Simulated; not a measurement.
The numbers below are computed, except where a source is named.
All-electron atom: Cr23+ in 1s1.

Level of theory: scalar-relativistic Kohn-Sham, LDA (Slater exchange, VWN5 correlation), spin-polarised, spherical densities, finite nucleus; open shells are filled with parallel spins first; Fermi nuclear charge, rms radius 3.6452 fm (a radial shooting solver on a logarithmic mesh with Libxc functionals).

Energy parts (Ry):
| part | energy |
|---|---|
| total | -578.45865 |
| kinetic | 587.41878 |
| electron-nucleus | -1167.89912 |
| Hartree | 15.13710 |
| exchange-correlation | -13.11541 |

Orbitals (lengths in bohr, moments of r in powers of bohr; r(90%) holds 90 % of the orbital's charge):
orbital  occ.  eigenvalue (Ry)      <r>  r(90%)
1s up       1        -567.6615  0.06202   0.110

The highest occupied level is 1s up at -7723.4 eV. Spin moment in Bohr magnetons: 1. The spin density at the nucleus is 5406 e/bohr^3 (1s 5406).

Cost: the calculation behind this took 0.02 s of wall time on one thread (processor not recorded).
